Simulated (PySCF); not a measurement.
Predicted microwave data (PySCF 2.14.0, PBE0-D3(BJ)/def2-SVP geometry optimisation, gas phase) for one isomer of CH6O2SeSi:

| Item | Value |
| --- | --- |
| Rotational constants | A = 3665, B = 2049, C = 2036 MHz |
| Dipole components | \|μa\| = 2.91 D, \|μb\| = 4.19 D, \|μc\| = 0.21 D |
| Inertial defect | -136.34 u·Å² |
| κ | -0.98 |

Question: Which structure is it? (One computed conformer of each.)
A. `C[Se](=O)(=O)[SiH3]`
B. `[CH3:1][O:2][Si@@H:3]([OH:4])[SeH:5]` with C1–O2–Si3–O4 177°, O2–Si3–O4–H 68°, O2–Si3–Se5–H 169°

Answer: A. It is C[Se](=O)(=O)[SiH3], a near-prolate asymmetric top, point group Cs. The candidates at the same level (rigid rotor, commonest isotopes):

```
             SMILES  A (MHz)  B (MHz)  C (MHz)  μa (D)  μb (D)  μc (D)  Δ (u·Å²)  point group                        rotor
C[Se](=O)(=O)[SiH3]     3665     2049     2036    2.91    4.19    0.21   -136.34           Cs  near-prolate asymmetric top
  CO[Si@@H](O)[SeH]     3095     1677     1159    0.12    0.63    0.04    -28.57           C1               asymmetric top
```

`CO[Si@@H](O)[SeH]` has C 43 % too low. No structure here is proved a minimum.

Of two timed runs behind this (PBE0-D3(BJ)/def2-SVP geometry optimisation; inputs of 11 atoms), the shorter took 54 s of wall time and the longer 3.6 min, on one thread of Arm Neoverse N1 or Arm Neoverse V1. The hosts were shared, so the times are rough.
